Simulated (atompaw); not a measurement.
**polonium (Po): PAW (atompaw) pseudisation with PBEsol, scalar-relativistic reference atom.**

atompaw 4.2.0.5 was run on this input:

```
Po 84
GGA-PBESOL scalarrelativistic loggrid 2001 logderivrange -4 5 226
6 6 5 4 0 0
6 1 4
0 0 0
c
c
c
c
c
v
c
c
c
c
v
c
c
v
c
2
2.40 2.30 2.10 1.60
y
1.05
n
y
0.5
n
y
-2
n
bloechl besselshape
3 0 vpsmatchnc
PWSCFOUT
UPFDX 0.0125d0 UPFXMIN -7.d0 UPFZMESH 84.d0
END
```

Command:

```bash
atompaw < Po.input > Po.log
```

Resulting log (summary file):

```
[... start of the log left out ...]
   Valence                  :     -932.49336951121245

 PAW parameters:
       lmax =            2
         rc =    2.4094058811894143
        irc =         1493
   rc_shape =    2.3117603862588343
    rc_vloc =    2.1135567022184008
    rc_core =    1.6041010480533771
   Vloc: VPS match (norm-conservation) with l= 3;e=   0.0000E+00
   Projector type: Bloechl + Gram-Schmidt ortho.
   Bessel compensation charge shape zeroed at   2.3118E+00

 Number of basis functions     6
 No.   n  nodes  l      Energy         Cp coeff         Occ
  1    6    5    0   -0.1247442E+01 -0.2225268E+02  0.2000000E+01
  2  999    6    0    0.1050000E+01 -0.2526325E+02  0.0000000E+00
  3    6    4    1   -0.4152270E+00 -0.1696733E+02  0.4000000E+01
  4  999    5    1    0.5000000E+00 -0.5048971E+01  0.0000000E+00
  5    5    2    2   -0.2440477E+01 -0.3584497E+00  0.1000000E+02
  6  999    3    2   -0.2000000E+01 -0.4352469E+00  0.0000000E+00

 Eigenvalues of overlap operator (in the basis of projectors):
    1       -5.33993749E-03
    2       -7.59861321E-04
    3        1.62803396E-02
    4        5.93321802E-02
    5        9.76122462E-01
    6        1.04111694E+00

The overlap operator has at least one negative eigenvalue!
It might be not positive definite...
Program is stopping.
This probably means that your projectors are too similar
or that your PAW basis is incomplete.
Advice: try to change your input parameters (f.i. : reference energies).
```

The run stopped because the overlap operator built from these waves and projectors is not positive definite.

The run took about 9.4 s on one core of a shared server CPU.
